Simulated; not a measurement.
```yaml
crystal:
  periodic: [false, false, false]
  atoms:
    - {symbol: O, position_ang: [0.400212, 2.605430, 1.369740]}
    - {symbol: C, position_ang: [0.147460, 1.768484, 0.610050]}
    - {symbol: N, position_ang: [-0.142371, 0.960965, -0.239582]}
    - {symbol: Ge, position_ang: [-0.095488, -0.832524, -0.392695]}
    - {symbol: Cl, position_ang: [-1.458230, -1.710105, 0.970519]}
    - {symbol: Cl, position_ang: [1.858261, -1.548430, 0.006621]}
    - {symbol: Cl, position_ang: [-0.648644, -1.311921, -2.370154]}
basis:
  gaussian: {orbitals: def2-TZVPD}
hamiltonian: {xc: {name: HF}}
correlation: {method: mp2, frozen_orbitals: {O: 9}}
output: {forces: true}
```

```sh
$ dft run in.yaml --threads 4 --pin off --events-out ev --progress --plain --max-ram 11315MiB
```

Question: How does the program answer? (Estimate.)

Answer: the program gave: The program refused the input.
```
Functional definition: HF
  name "HF"
  cite "Fock, Z. Phys. 61, 126 (1930) doi:10.1007/BF01340294"
  parent pbe
  exchange = exact_x
  correlation = 0
Error: "frozen_orbitals" has no count for C
```
